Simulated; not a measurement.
All-electron atom: U V in [Rn] 5f2 (the NIST ground configuration).

Calculated with a radial shooting solver on a logarithmic mesh with Libxc functionals: Dirac Kohn-Sham, PBE, spin-unpolarised, spherical densities, finite nucleus; open shells fill j = l - 1/2 first; Fermi nuclear charge, rms radius 5.8571 fm.

Energy parts (hartree):
| part | energy |
|---|---|
| total | -28062.3524 |
| kinetic | 34313.8128 |
| electron-nucleus | -72245.3654 |
| Hartree | 10346.3792 |
| exchange-correlation | -477.1790 |

Orbitals (lengths in bohr, moments of r in powers of bohr):
orbital	occ.	eigenvalue (hartree)	<r>	<r^4>
1s1/2	2	-4251.296	0.01366	1.964e-07
2s1/2	2	-795.1982	0.05656	0.00002664
2p1/2	2	-767.6649	0.04577	0.00001521
2p3/2	4	-627.0392	0.05599	0.00002872
3s1/2	2	-201.7979	0.1472	0.0009473
3p1/2	2	-189.0911	0.1382	0.0008021
3p3/2	4	-156.6928	0.1566	0.001275
3d3/2	4	-136.2583	0.1351	0.0008071
3d5/2	6	-129.6826	0.1405	0.0009216
4s1/2	2	-52.46481	0.3201	0.01924
4p1/2	2	-46.70319	0.3183	0.01957
4p3/2	4	-38.25668	0.3548	0.02983
4d3/2	4	-28.99722	0.3516	0.03135
4d5/2	6	-27.44303	0.3626	0.03523
4f5/2	6	-15.27868	0.3520	0.03773
4f7/2	8	-14.87377	0.3574	0.03993
5s1/2	2	-12.73915	0.6678	0.3484
5p1/2	2	-10.49686	0.6945	0.4184
5p3/2	4	-8.49675	0.7729	0.6417
5d3/2	4	-5.19240	0.8650	1.086
5d5/2	6	-4.89400	0.8926	1.233
5f5/2	2	-1.46886	1.318	7.917
5f7/2	0	-1.43313	1.344	8.575
6s1/2	2	-3.07415	1.447	7.652
6p1/2	2	-2.40163	1.593	11.53
6p3/2	4	-2.03915	1.786	18.09

The highest occupied level is 5f5/2 at -39.970 eV. The electron density at the nucleus is 6.135e+06 e/bohr^3.

Timing: the run behind this needed 0.18 s on one thread of Arm Neoverse V2. The host was shared with other jobs, which can slow a run.
